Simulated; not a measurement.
Consider the redistribution: `C[Se][AlH][OH]` + `[OH][Zr]([OH])([OH])[I]` → `C[Se][Zr]([OH])([OH])[OH]` + `[OH][AlH][I]`.

Calculated with an electronic-structure code (gas phase, PBE0-D4/def2-TZVP geometries, no zero-point term in ΔE). CBS: MP2 limit from def2 TZ/QZ plus the TZ coupled-cluster correction, frozen cores. def2 core potentials past Kr. For I, Se, Zr outer-core shells are correlated without core-valence functions, which leaves a few kJ/mol of doubt a bond. Scalar relativity is left out up to krypton. One conformer a species, not always the lowest.

```tsv
level	ΔE (eV)
MP2/def2-QZVPP	0.25
HF/CBS(def2)	0.34
```

(1) What does CCSD(T)/CBS give? (Best estimate.)

Largest T1 diagnostic among the species: 0.015.

## Answers

(1) The program gave: +0.24 eV. The listed levels differ from it by 0.01, 0.10 eV.

In def2-TZVPP, CCSD(T) changes the Hartree–Fock value by −0.08 eV (the triples alone add −0.01 eV) and MP2 changes it by −0.08 eV.

CCSD(T)/CBS has its own doubt, a few kJ/mol and more with outer-core shells, so smaller differences from it don't rank the levels.

Wall times of runs on species here: PBE0-D4/def2-TZVP vibrational analysis (3 runs), 38 s to 3.1 min each. They ran on 2 to 4 threads of various AMD EPYC, Arm Neoverse and Intel Xeon processors, plus one NVIDIA H100 GPU for one of the runs. Shared hosts and GPUs; development build.
